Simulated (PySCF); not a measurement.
Spin-rotation constants: SMILES C1C(n2nnc(C)c2Br)CCCC1, C9H14BrN3

Geometry (Å), atoms numbered from 1 in this order:
```xyz
27

C     4.668    0.054    0.306
C     3.230    0.109   -0.050
N     2.764    0.441   -1.266
N     1.481    0.400   -1.271
N     1.049    0.043   -0.072
C    -0.359   -0.087    0.219
C    -0.978   -1.155   -0.684
C    -2.468   -1.287   -0.388
C    -3.173    0.051   -0.588
C    -2.548    1.120    0.301
C    -1.057    1.256    0.007
C     2.119   -0.153    0.736
Br    1.985   -0.670    2.529
H     4.887    0.748    1.117
H     4.943   -0.948    0.632
H     5.258    0.323   -0.565
H    -0.453   -0.391    1.268
H    -0.823   -0.860   -1.723
H    -0.475   -2.112   -0.524
H    -2.605   -1.619    0.644
H    -2.904   -2.042   -1.044
H    -3.086    0.353   -1.634
H    -4.234   -0.051   -0.355
H    -2.687    0.847    1.350
H    -3.040    2.079    0.137
H    -0.612    2.013    0.658
H    -0.904    1.566   -1.028
```

Computed, not measured: PySCF, GIAO B3LYP/pcSseg-1 magnetisability, rotational g tensor and spin-rotation constants, non-relativistic, gas phase. Geometry: GFN2-xTB.

The calculation is non-relativistic, which matters for the atoms heavier than Zn.

Q: Give the nuclear spin-rotation constants along the inertial axes (H = +C I·J) beside the isotropic shieldings.

A: Rotational constants 0.9727, 0.3776, 0.3056 GHz. A star marks the isotopologue with that one atom substituted, in its own axes.
| atom | isotope | Caa (kHz) | Cbb (kHz) | Ccc (kHz) | mean (kHz) | σ (ppm) |
| --- | --- | --- | --- | --- | --- | --- |
| N3 | 14N | 0.303 | 0.085 | 0.019 | 0.136 | -126.7 |
| N4 | 14N | 0.241 | 0.107 | 0.024 | 0.124 | -136.7 |
| N5 | 14N | 0.210 | 0.060 | 0.027 | 0.099 | -26.3 |
| Br13 | 79Br | 2.129 | 0.224 | 0.444 | 0.932 | 2198.0 |
| H14 | 1H | -0.072 | -0.033 | -0.006 | -0.037 | 29.5 |
| H15 | 1H | -0.072 | -0.033 | -0.006 | -0.037 | 29.5 |
| H16 | 1H | -0.081 | 0.007 | -0.033 | -0.036 | 29.0 |
| H17 | 1H | -0.093 | 0.018 | -0.033 | -0.036 | 27.7 |
| H18 | 1H | -0.091 | 0.008 | -0.033 | -0.039 | 29.6 |
| H19 | 1H | -0.066 | -0.044 | -0.001 | -0.037 | 29.9 |
| H20 | 1H | -0.105 | 0.009 | -0.034 | -0.043 | 30.5 |
| H21 | 1H | -0.064 | -0.040 | -0.004 | -0.036 | 29.9 |
| H22 | 1H | -0.095 | 0.006 | -0.035 | -0.041 | 30.5 |
| H23 | 1H | -0.002 | -0.028 | -0.034 | -0.021 | 30.0 |
| H24 | 1H | -0.105 | 0.009 | -0.034 | -0.043 | 30.5 |
| H25 | 1H | -0.064 | -0.040 | -0.004 | -0.036 | 29.9 |
| H26 | 1H | -0.066 | -0.044 | -0.001 | -0.037 | 29.9 |
| H27 | 1H | -0.091 | 0.008 | -0.033 | -0.039 | 29.6 |
| C1 | 13C* | 0.131 | 0.057 | 0.043 | 0.077 | 168.4 |
| C2 | 13C* | 0.463 | 0.137 | 0.060 | 0.220 | 35.2 |
| C6 | 13C* | 0.217 | 0.077 | 0.066 | 0.120 | 121.3 |
| C7 | 13C* | 0.179 | 0.066 | 0.058 | 0.101 | 142.4 |
| C8 | 13C* | 0.172 | 0.061 | 0.052 | 0.095 | 150.5 |
| C9 | 13C* | 0.177 | 0.056 | 0.053 | 0.096 | 151.2 |
| C12 | 13C* | 0.301 | 0.160 | 0.071 | 0.177 | 49.9 |

For the geometry as given, no vibrational averaging.

Cost: the PySCF run behind this (27 atoms in its input) took 8.3 min (wall time) on one thread of Intel Xeon at 2.5 GHz, with a peak memory of 1.8 GiB. The host was shared with other jobs, which can slow a run.
